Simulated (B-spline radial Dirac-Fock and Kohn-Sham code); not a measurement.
**Subshell photoionisation cross sections of Es⁵⁺ against photon energy**

System: Es⁵⁺, configuration [Rn] 5f8.

These are calculated numbers from a B-spline atomic structure program; the model is a relativistic central-field model (Hartree-Slater potential of the initial state, Latter tail, multipole expansion of the photon field, Dirac-Fock thresholds). Values are in kb per electron; a dash marks an energy below the computed threshold.

```
hν (eV)   2p3/2    3d5/2       5s     5d3/2        6s
    325       –        –        –      26.0      11.2
    402       –        –        –      22.7      8.61
    722       –        –     13.7      21.9      3.98
    817       –        –     12.0      20.3      3.37
   2630       –        –     2.48      4.18     0.581
   3600       –        –     1.49      2.25     0.348
   6600       –     11.9    0.550     0.559     0.126
   8620       –     5.32    0.345     0.280    0.0784
   9740       –     3.64    0.278     0.201    0.0629
  10800       –     2.62    0.231     0.151    0.0522
  12700       –     1.55    0.172    0.0952    0.0387
  18700       –    0.426   0.0824    0.0297    0.0185
  22400    3.75    0.227   0.0578    0.0168    0.0130
  25900    2.51    0.136   0.0432    0.0105   0.00971
  33700    1.18   0.0528   0.0253   0.00441   0.00567
  37000   0.901   0.0375   0.0208   0.00322   0.00467
  59000   0.224  0.00661  0.00762  0.000638   0.00171
  67300   0.150  0.00402  0.00569  0.000401   0.00127
  87500  0.0666  0.00149  0.00314  0.000157  0.000704
```

At 87500 eV the multipoles beyond E1 give 28.8 % of 2p3/2, 49.7 % of 3d5/2, 6.0 % of 5s, 45.7 % of 5d3/2, 6.1 % of 6s.

Run: 15 s of CPU time on 1 thread of Intel(R) Xeon(R) Platinum 8488C (shared host), peak memory 0.45 GiB.
